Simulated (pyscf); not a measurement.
H₃Si–Cl + Cl–Sb=Se → H₃Si–Se–Sb(Cl)–Cl, an addition across a multiple bond or ene-type step (singlet surface; Cl–Si broken, Cl–Sb, Se–Si formed). Optimised with ωB97X-D3(BJ)/def2-SVP in PySCF. Energies in eV from the separated reactants.

Small-basis levels: PySCF, no dispersion term, spherical d functions. AM1 to PM7: differences of heats of formation from MOPAC, which are fitted to 298 K values and so differ in kind from electronic energies by zero-point and thermal terms. Cost: rough CPU time at the saddle relative to B3LYP/6-31G*+LANL2DZ, from one job on a shared machine.

```
level                   barrier  reaction energy        cost
----------------------  -------  ---------------  ----------
HF/6-31G*+LANL2DZ          1.33            -0.53         0.2
SVWN5/6-31G*+LANL2DZ       0.14            -1.00           1
BP86/6-31G*+LANL2DZ        0.74            -0.51           2
B3LYP/def2-SVP             0.73            -0.66           2
PM3                       -1.23            -1.81           –
PM6                       -1.18            -3.06           –
PM7                       -1.41            -2.89           –
ωB97M-D3(BJ)/def2-TZVP     0.46            -0.97           –
```

Against the last row the barrier runs from -1.87 (PM7) to +0.87 eV (HF/6-31G*+LANL2DZ). At PM3, PM6, PM7 this geometry lies under one side, so the entry may be no barrier of that level: it is a single point on another level's saddle. ωB97M-D3(BJ)/def2-TZVP has limits of its own. On the reactant side the descent ends in a complex, 0.33 eV under the separated species and 0.45 eV under the saddle at ωB97X-D3(BJ)/def2-TZVP. At ωB97X-D3(BJ)/def2-TZVP the barrier from the zero used here is 0.12 eV. One saddle was located; it need not be the lowest between these sides. In the def2 sets elements up to Kr have no core potential. In the def2 sets elements past Kr carry core potentials, without spin-orbit coupling.
